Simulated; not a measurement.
The numbers below are computed, except where a source is named.
All-electron atom: neutral bohrium in [Rn] 5f14 6d6 7s1 (not the ground configuration).

Level of theory: Dirac Kohn-Sham, LDA (Slater exchange, Perdew-Wang correlation), spin-unpolarised, spherical densities, point nucleus; open shells are shared between the two j in proportion to 2j + 1 (a radial shooting solver on a logarithmic mesh with Libxc functionals).

Energy parts (Ry):
total: -83729.4566
kinetic: 115651.5456
electron-nucleus: -228446.4268
Hartree: 30309.0830
exchange-correlation: -1243.6585

Orbitals (lengths in bohr, moments of r in powers of bohr; r(90%) holds 90 % of the orbital's charge):
| orbital | occ. | eigenvalue (Ry) | <r^4> | <r^2> | r(90%) | small-component weight |
|---|---|---|---|---|---|---|
| 1s1/2 | 2 | -12497.83 | 8.201e-08 | 0.0001636 | 0.0201 | 1.85e-01 |
| 2s1/2 | 2 | -2483.843 | 0.00001019 | 0.002348 | 0.0704 | 4.51e-02 |
| 2p1/2 | 2 | -2403.673 | 5.518e-06 | 0.001553 | 0.0600 | 4.52e-02 |
| 2p3/2 | 4 | -1785.446 | 0.00001447 | 0.002706 | 0.0767 | 3.52e-02 |
| 3s1/2 | 2 | -655.9256 | 0.0003654 | 0.01543 | 0.172 | 1.57e-02 |
| 3p1/2 | 2 | -620.0993 | 0.0003012 | 0.01363 | 0.164 | 1.57e-02 |
| 3p3/2 | 4 | -472.1262 | 0.0006040 | 0.01963 | 0.195 | 1.27e-02 |
| 3d3/2 | 4 | -420.0838 | 0.0003672 | 0.01444 | 0.173 | 1.26e-02 |
| 3d5/2 | 6 | -393.4738 | 0.0004405 | 0.01598 | 0.181 | 1.20e-02 |
| 4s1/2 | 2 | -181.8169 | 0.006962 | 0.06975 | 0.356 | 6.04e-03 |
| 4p1/2 | 2 | -165.1332 | 0.006841 | 0.06834 | 0.355 | 5.93e-03 |
| 4p3/2 | 4 | -123.7470 | 0.01254 | 0.09310 | 0.413 | 4.78e-03 |
| 4d3/2 | 4 | -98.82334 | 0.01210 | 0.08917 | 0.411 | 4.56e-03 |
| 4d5/2 | 6 | -91.85737 | 0.01407 | 0.09637 | 0.426 | 4.31e-03 |
| 4f5/2 | 6 | -59.02568 | 0.01205 | 0.08414 | 0.412 | 3.96e-03 |
| 4f7/2 | 8 | -57.01708 | 0.01293 | 0.08735 | 0.419 | 3.86e-03 |
| 5s1/2 | 2 | -44.55502 | 0.1054 | 0.2751 | 0.698 | 2.22e-03 |
| 5p1/2 | 2 | -37.41808 | 0.1184 | 0.2894 | 0.720 | 2.10e-03 |
| 5p3/2 | 4 | -25.97432 | 0.2195 | 0.3937 | 0.840 | 1.64e-03 |
| 5d3/2 | 4 | -15.89409 | 0.3093 | 0.4569 | 0.918 | 1.41e-03 |
| 5d5/2 | 6 | -14.24566 | 0.3661 | 0.4966 | 0.957 | 1.31e-03 |
| 6s1/2 | 2 | -7.09942 | 2.178 | 1.237 | 1.49 | 5.93e-04 |
| 6p1/2 | 2 | -4.76767 | 3.204 | 1.477 | 1.64 | 4.97e-04 |
| 6p3/2 | 4 | -2.72616 | 7.540 | 2.237 | 2.04 | 3.29e-04 |
| 5f5/2 | 6 | -2.69937 | 1.167 | 0.8003 | 1.27 | 8.56e-04 |
| 5f7/2 | 8 | -2.39885 | 1.324 | 0.8468 | 1.30 | 8.17e-04 |
| 7s1/2 | 1 | -0.53175 | 148.0 | 9.640 | 4.30 | 7.15e-05 |
| 6d3/2 | 2.4 | -0.36868 | 60.55 | 5.500 | 3.37 | 1.42e-04 |
| 6d5/2 | 3.6 | -0.25334 | 99.95 | 6.878 | 3.81 | 1.16e-04 |
| 7p1/2 | 0 | -0.17388 | 584.0 | 18.12 | 6.04 | 3.61e-05 |
| 7p3/2 | 0 | -0.06948 | 2217 | 34.32 | 8.37 | 1.81e-05 |

The highest occupied level is 6d5/2 at -3.447 eV. The density falls to 0.001 e/bohr^3 at r = 4.72 bohr.

The run behind this needed 0.36 s (wall time) on one thread of Arm Neoverse N1. The host was shared, so the time is rough.
